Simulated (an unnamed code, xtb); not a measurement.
One start, two levels: F2H6Si3 (intended: SMILES F[SiH2][Si@@H](F)[SiH3]), all coordinates scaled by 0.85.

```xyz
11

F      1.2426     1.8138    -0.3273
Si    -0.0235     1.3484    -0.8116
Si    -0.1309    -0.5324    -0.5856
F      0.9247    -1.1638    -1.3212
Si     0.0465    -0.9458     1.2577
H     -0.9433     1.8950    -0.1658
H     -0.1366     1.6292    -2.0242
H     -1.2358    -0.9417    -1.0021
H      1.1508    -0.5296     1.6692
H     -0.0214    -2.1837     1.4153
H     -0.8729    -0.3894     1.8958
```
Charge 0, spin multiplicity 1.

With GFN2-xTB as run in xtb the first stationary point (minimum) lies 313.3 kcal/mol below the start; the intended bonds are there; point group C1.

Q: What does B3LYP (VWN5)/def2-TZVP, restricted in the unnamed code give from the same start?

A: The same connectivity: the first stationary point (minimum) lies 236.0 kcal/mol below the start; the intended bonds are there; point group C1.
Distances (Å): F1–Si2 1.614, Si2–Si3 2.362, Si2–H6 1.484, Si2–H7 1.482, Si3–F4 1.621, Si3–Si5 2.358, Si3–H8 1.488, Si5–H9 1.482, Si5–H10 1.483, Si5–H11 1.485; angles (°): F1–Si2–Si3 110.1, F1–Si2–H6 107.6, F1–Si2–H7 107.7, Si3–Si2–H6 109.5, Si3–Si2–H7 112.2, H6–Si2–H7 109.5, Si2–Si3–F4 109.4, Si2–Si3–Si5 114.1, Si2–Si3–H8 107.0, F4–Si3–Si5 109.2, F4–Si3–H8 107.2, Si5–Si3–H8 109.8, Si3–Si5–H9 110.7, Si3–Si5–H10 110.4 (the first ones only).  Bonds are judged by distance (1.2 times the sum of covalent radii, 1.32 for bridging hydrogen, 1.5 where pieces are held stiffly; atoms across a flat four-ring of two O, N, S or halogen bridges, and doubly bridged s-block atoms, are not joined).
